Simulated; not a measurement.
All-electron atom: the seaborgium ion Sg4+ in [Rn] 5f14 6d1.75 7s0.25 (fractional occupations, a model configuration).

Calculated with a radial shooting solver on a logarithmic mesh with Libxc functionals: Dirac Kohn-Sham, exchange-only PBE, spin-unpolarised, spherical densities, point nucleus; open shells are shared between the two j in proportion to 2j + 1.

Energy parts (hartree):
total: -40818.3481
kinetic: 55849.0191
electron-nucleus: -110698.9130
Hartree: 14653.8593
exchange: -622.3135

Orbitals (lengths in bohr, moments of r in powers of bohr; r(max) is where P^2 peaks; r(90%) holds 90 % of the orbital's charge):
[
 {"orbital": "1s1/2", "occ.": "2", "eigenvalue (hartree)": "-6099.744", "r(max)": "0.006024", "r(90%)": "0.0204", "<1/r>": "165.8", "small-component weight": "1.81e-01"},
 {"orbital": "2s1/2", "occ.": "2", "eigenvalue (hartree)": "-1208.189", "r(max)": "0.03827", "r(90%)": "0.0715", "<1/r>": "43.44", "small-component weight": "4.39e-02"},
 {"orbital": "2p1/2", "occ.": "2", "eigenvalue (hartree)": "-1168.714", "r(max)": "0.02593", "r(90%)": "0.0610", "<1/r>": "43.14", "small-component weight": "4.41e-02"},
 {"orbital": "2p3/2", "occ.": "4", "eigenvalue (hartree)": "-874.8409", "r(max)": "0.03693", "r(90%)": "0.0775", "<1/r>": "26.91", "small-component weight": "3.45e-02"},
 {"orbital": "3s1/2", "occ.": "2", "eigenvalue (hartree)": "-319.2828", "r(max)": "0.1094", "r(90%)": "0.174", "<1/r>": "15.37", "small-component weight": "1.53e-02"},
 {"orbital": "3p1/2", "occ.": "2", "eigenvalue (hartree)": "-301.6584", "r(max)": "0.1004", "r(90%)": "0.167", "<1/r>": "15.21", "small-component weight": "1.53e-02"},
 {"orbital": "3p3/2", "occ.": "4", "eigenvalue (hartree)": "-231.4695", "r(max)": "0.1218", "r(90%)": "0.197", "<1/r>": "10.88", "small-component weight": "1.25e-02"},
 {"orbital": "3d3/2", "occ.": "4", "eigenvalue (hartree)": "-205.8159", "r(max)": "0.09255", "r(90%)": "0.175", "<1/r>": "10.78", "small-component weight": "1.24e-02"},
 {"orbital": "3d5/2", "occ.": "6", "eigenvalue (hartree)": "-193.0732", "r(max)": "0.09794", "r(90%)": "0.183", "<1/r>": "10.07", "small-component weight": "1.17e-02"},
 {"orbital": "4s1/2", "occ.": "2", "eigenvalue (hartree)": "-89.10502", "r(max)": "0.2425", "r(90%)": "0.361", "<1/r>": "6.554", "small-component weight": "5.86e-03"},
 {"orbital": "4p1/2", "occ.": "2", "eigenvalue (hartree)": "-80.91385", "r(max)": "0.2376", "r(90%)": "0.361", "<1/r>": "6.417", "small-component weight": "5.75e-03"},
 {"orbital": "4p3/2", "occ.": "4", "eigenvalue (hartree)": "-61.36812", "r(max)": "0.2774", "r(90%)": "0.418", "<1/r>": "4.943", "small-component weight": "4.66e-03"},
 {"orbital": "4d3/2", "occ.": "4", "eigenvalue (hartree)": "-49.10812", "r(max)": "0.2636", "r(90%)": "0.417", "<1/r>": "4.773", "small-component weight": "4.44e-03"},
 {"orbital": "4d5/2", "occ.": "6", "eigenvalue (hartree)": "-45.79106", "r(max)": "0.2742", "r(90%)": "0.432", "<1/r>": "4.521", "small-component weight": "4.20e-03"},
 {"orbital": "4f5/2", "occ.": "6", "eigenvalue (hartree)": "-29.64850", "r(max)": "0.2262", "r(90%)": "0.418", "<1/r>": "4.297", "small-component weight": "3.85e-03"},
 {"orbital": "4f7/2", "occ.": "8", "eigenvalue (hartree)": "-28.69670", "r(max)": "0.2307", "r(90%)": "0.426", "<1/r>": "4.203", "small-component weight": "3.76e-03"},
 {"orbital": "5s1/2", "occ.": "2", "eigenvalue (hartree)": "-22.70974", "r(max)": "0.4877", "r(90%)": "0.712", "<1/r>": "2.999", "small-component weight": "2.13e-03"},
 {"orbital": "5p1/2", "occ.": "2", "eigenvalue (hartree)": "-19.23146", "r(max)": "0.4956", "r(90%)": "0.735", "<1/r>": "2.876", "small-component weight": "2.01e-03"},
 {"orbital": "5p3/2", "occ.": "4", "eigenvalue (hartree)": "-13.90086", "r(max)": "0.5727", "r(90%)": "0.854", "<1/r>": "2.304", "small-component weight": "1.58e-03"},
 {"orbital": "5d3/2", "occ.": "4", "eigenvalue (hartree)": "-8.97875", "r(max)": "0.5985", "r(90%)": "0.936", "<1/r>": "2.091", "small-component weight": "1.35e-03"},
 {"orbital": "5d5/2", "occ.": "6", "eigenvalue (hartree)": "-8.20776", "r(max)": "0.6215", "r(90%)": "0.976", "<1/r>": "1.987", "small-component weight": "1.26e-03"},
 {"orbital": "5f5/2", "occ.": "6", "eigenvalue (hartree)": "-2.60799", "r(max)": "0.6977", "r(90%)": "1.31", "<1/r>": "1.545", "small-component weight": "8.04e-04"},
 {"orbital": "5f7/2", "occ.": "8", "eigenvalue (hartree)": "-2.47134", "r(max)": "0.7122", "r(90%)": "1.35", "<1/r>": "1.502", "small-component weight": "7.68e-04"},
 {"orbital": "6s1/2", "occ.": "2", "eigenvalue (hartree)": "-4.78580", "r(max)": "0.9978", "r(90%)": "1.52", "<1/r>": "1.278", "small-component weight": "5.62e-04"},
 {"orbital": "6p1/2", "occ.": "2", "eigenvalue (hartree)": "-3.66299", "r(max)": "1.065", "r(90%)": "1.68", "<1/r>": "1.156", "small-component weight": "4.71e-04"},
 {"orbital": "6p3/2", "occ.": "4", "eigenvalue (hartree)": "-2.71281", "r(max)": "1.269", "r(90%)": "2.02", "<1/r>": "0.9186", "small-component weight": "3.24e-04"},
 {"orbital": "6d3/2", "occ.": "0.7", "eigenvalue (hartree)": "-1.49410", "r(max)": "1.582", "r(90%)": "2.73", "<1/r>": "0.6849", "small-component weight": "1.81e-04"},
 {"orbital": "6d5/2", "occ.": "1.05", "eigenvalue (hartree)": "-1.41744", "r(max)": "1.663", "r(90%)": "2.86", "<1/r>": "0.6488", "small-component weight": "1.63e-04"},
 {"orbital": "6f5/2", "occ.": "0", "eigenvalue (hartree)": "-0.63205", "r(max)": "3.175", "r(90%)": "5.20", "<1/r>": "0.3371", "small-component weight": "4.49e-05"},
 {"orbital": "6f7/2", "occ.": "0", "eigenvalue (hartree)": "-0.62743", "r(max)": "3.216", "r(90%)": "5.24", "<1/r>": "0.3340", "small-component weight": "4.49e-05"},
 {"orbital": "7s1/2", "occ.": "0.25", "eigenvalue (hartree)": "-1.43595", "r(max)": "2.270", "r(90%)": "3.46", "<1/r>": "0.5219", "small-component weight": "1.15e-04"},
 {"orbital": "7p1/2", "occ.": "0", "eigenvalue (hartree)": "-1.16040", "r(max)": "2.571", "r(90%)": "3.93", "<1/r>": "0.4575", "small-component weight": "9.08e-05"},
 {"orbital": "7p3/2", "occ.": "0", "eigenvalue (hartree)": "-0.99521", "r(max)": "3.016", "r(90%)": "4.49", "<1/r>": "0.3945", "small-component weight": "7.31e-05"}
]

The highest occupied level is 6d5/2 at -38.571 eV. Summed over all electrons, <r^2> = 46.77 bohr^2, which gives a Langevin (diamagnetic) susceptibility term of -37 x 10^-6 cm^3/mol. The density falls to 0.001 e/bohr^3 at r = 3.49 bohr.

Cost: the calculation behind this needed 0.33 s of wall time on one thread (processor not recorded).
